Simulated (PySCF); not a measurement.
C4H8F2O2.
Bonds: C1–C2, C2–O3, O3–C4, C4–F5, C2–O6, O6–C7, C7–F8. Hydrogens: H9, H10, H11 on C1; H12 on C2; H13, H14 on C4; H15, H16 on C7.

The same species was optimised twice, with GFN2-xTB and with PBE0-D3(BJ)/def2-SVP (PySCF), and the same property calculations (PySCF, gas phase) were run on both structures.

| coordinate | GFN2-xTB | PBE0-D3(BJ)/def2-SVP | change |
| --- | --- | --- | --- |
| C1–C2 (Å) | 1.519 | 1.504 | -0.015 |
| C2–O6 (Å) | 1.424 | 1.412 | -0.012 |
| C2–O3 (Å) | 1.411 | 1.400 | -0.011 |
| C4–F5 (Å) | 1.379 | 1.371 | -0.008 |
| C7–F8 (Å) | 1.377 | 1.369 | -0.008 |
| O6–C7 (Å) | 1.364 | 1.367 | +0.003 |
| O3–C4 (Å) | 1.370 | 1.370 | 0.000 |
| C2–O6–C7 (°) | 116.4 | 115.8 | -0.6 |
| C1–C2–O3 (°) | 107.7 | 108.0 | +0.3 |
| C1–C2–O6 (°) | 110.8 | 110.7 | -0.1 |
| O3–C4–F5 (°) | 111.1 | 111.0 | -0.1 |
| O6–C7–F8 (°) | 111.2 | 111.1 | -0.1 |
| O3–C2–O6 (°) | 109.0 | 109.1 | +0.1 |
| C2–O3–C4 (°) | 115.7 | 115.7 | 0.0 |
| C1–C2–O3–C4 (°) | -178 | -178 | 0 |
| C2–O3–C4–F5 (°) | -64 | -61 | +3 |
| C1–C2–O6–C7 (°) | -110 | -112 | -2 |
| C2–O6–C7–F8 (°) | 70 | 73 | +3 |

Rotational constants: A = 2915, B = 1315, C = 1037 MHz (GFN2-xTB) against A = 2895, B = 1356, C = 1057 MHz (PBE0-D3(BJ)/def2-SVP). Point groups within 0.08 Å: C1 and C1.

On the GFN2-xTB structure: lowest singlet, TDDFT (eV) 8.57 [CAM-B3LYP/def2-SVPD]; lowest triplet, Tamm–Dancoff (eV) 8.37 [CAM-B3LYP/def2-SVPD]; isotropic polarisability (au) 61.0 [CAM-B3LYP/def2-SVPD]; HOMO (eV) -10.21 [CAM-B3LYP/def2-SVPD]; LUMO (eV) 1.28 [CAM-B3LYP/def2-SVPD]; dipole (D) 1.04 [CAM-B3LYP/def2-SVPD]; HOMO (eV) -8.58 [PBE0/pcSseg-1]; LUMO (eV) 1.54 [PBE0/pcSseg-1]; dipole (D) 1.07 [PBE0/pcSseg-1]; GIAO shielding of C1 (ppm) 161.5 [PBE0/pcSseg-1]; GIAO shielding of C2 (ppm) 83.7 [PBE0/pcSseg-1]; GIAO shielding of O3/O6 (mean) (ppm) 205.0 [PBE0/pcSseg-1]; GIAO shielding of C4/C7 (mean) (ppm) 82.7 [PBE0/pcSseg-1]; GIAO shielding of F5/F8 (mean) (ppm) 349.1 [PBE0/pcSseg-1].

**Question.** What do these properties become on the PBE0-D3(BJ)/def2-SVP structure?

**Answer.** 
| property | level | on GFN2-xTB | on PBE0-D3(BJ)/def2-SVP | change |
| --- | --- | --- | --- | --- |
| lowest singlet, TDDFT (eV) | CAM-B3LYP/def2-SVPD | 8.57 | 8.55 | -0.02 |
| lowest triplet, Tamm–Dancoff (eV) | CAM-B3LYP/def2-SVPD | 8.37 | 8.37 | 0.00 |
| isotropic polarisability (au) | CAM-B3LYP/def2-SVPD | 61.0 | 61.0 | 0.0 |
| HOMO (eV) | CAM-B3LYP/def2-SVPD | -10.21 | -10.19 | +0.02 |
| LUMO (eV) | CAM-B3LYP/def2-SVPD | 1.28 | 1.29 | +0.01 |
| dipole (D) | CAM-B3LYP/def2-SVPD | 1.04 | 1.07 | +0.03 |
| energy, GFN2-xTB geometry as zero (kcal/mol) | CAM-B3LYP/def2-SVPD | 0.0 | -0.1 | -0.1 |
| HOMO (eV) | PBE0/pcSseg-1 | -8.58 | -8.55 | +0.03 |
| LUMO (eV) | PBE0/pcSseg-1 | 1.54 | 1.56 | +0.02 |
| dipole (D) | PBE0/pcSseg-1 | 1.07 | 1.10 | +0.03 |
| energy, GFN2-xTB geometry as zero (kcal/mol) | PBE0/pcSseg-1 | 0.0 | -0.2 | -0.2 |
| GIAO shielding of C1 (ppm) | PBE0/pcSseg-1 | 161.5 | 160.4 | -1.1 |
| GIAO shielding of C2 (ppm) | PBE0/pcSseg-1 | 83.7 | 85.5 | +1.8 |
| GIAO shielding of O3/O6 (mean) (ppm) | PBE0/pcSseg-1 | 205.0 | 206.9 | +1.9 |
| GIAO shielding of C4/C7 (mean) (ppm) | PBE0/pcSseg-1 | 82.7 | 82.9 | +0.2 |
| GIAO shielding of F5/F8 (mean) (ppm) | PBE0/pcSseg-1 | 349.1 | 351.0 | +1.9 |

The heavy atoms differ by 0.036 Å rms after alignment. Among bonds between heavy atoms C1–C2 changes most (-0.015 Å). Changes are differences of the printed values. Neither structure is proved a minimum here.

The values belong to the conformer `[CH3:1][CH:2]([O:3][CH2:4][F:5])[O:6][CH2:7][F:8]`: C1–C2–O3–C4 -178°, C2–O3–C4–F5 -61°, C1–C2–O6–C7 -112°, C2–O6–C7–F8 73°.

Wall times with 16 atoms in the input: PBE0/pcSseg-1 NMR shielding (2 runs), 43 to 55 s each; PBE0-D3(BJ)/def2-SVP geometry optimisation, 2.8 min; TDDFT CAM-B3LYP/def2-SVPD (2 runs), 75 s to 11 min each. They ran on one thread of Arm Neoverse N1 or Arm Neoverse V2. This isn't a like-for-like benchmark. The hosts were shared with other jobs, which can slow a run.
